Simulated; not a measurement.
The numbers below are computed, except where a source is named.
These are the eigenvalues of the occupied orbitals of an atom or ion with whole-number occupations (hartree). Level of theory: Dirac Kohn-Sham, LDA (Slater exchange, Perdew-Wang correlation), spin-unpolarised, spherical densities, finite nucleus; Fermi nuclear charge, rms radius of each element as measured or else 0.836 A^(1/3) + 0.57 fm (a radial shooting solver on a logarithmic mesh with Libxc functionals).

| orbital | eigenvalue |
|---|---|
| 1s1/2 | -6690.981 |
| 2s1/2 | -1347.339 |
| 2p1/2 | -1312.533 |
| 2p3/2 | -953.3565 |
| 3s1/2 | -359.0291 |
| 3p1/2 | -341.8696 |
| 3p3/2 | -255.4254 |
| 3d3/2 | -228.1961 |
| 3d5/2 | -213.0646 |
| 4s1/2 | -101.3763 |
| 4p1/2 | -92.99983 |
| 4p3/2 | -68.55682 |
| 4d3/2 | -55.40501 |
| 4d5/2 | -51.37766 |
| 4f5/2 | -34.08040 |
| 4f7/2 | -32.90460 |
| 5s1/2 | -25.82192 |
| 5p1/2 | -22.10953 |
| 5p3/2 | -15.19107 |
| 5d3/2 | -9.76047 |
| 5d5/2 | -8.77114 |
| 6s1/2 | -4.62300 |
| 6p1/2 | -3.33129 |
| 5f5/2 | -2.43925 |
| 5f7/2 | -2.24195 |
| 6p3/2 | -1.98425 |
| 6d3/2 | -0.58106 |
| 6d5/2 | -0.48780 |

Which element is it, and in what charge state? The configuration may be excited. Open shells, if any, fill j = l - 1/2 first.

Answer. Z = 110, darmstadtium, charge +1: Ds+ in [Rn] 5f14 6d9. The list shows which subshells hold electrons but not how many an open one holds; the 1s level, -6691 hartree, gives Z - s = 115.7 by -(Z - s)^2/2, which with screening and relativity narrows Z to a few neighbours, and the depths of the outer levels then fix element, charge and occupations together.

Cost: the run behind this took 0.2 s (wall time) on one thread (processor not recorded).
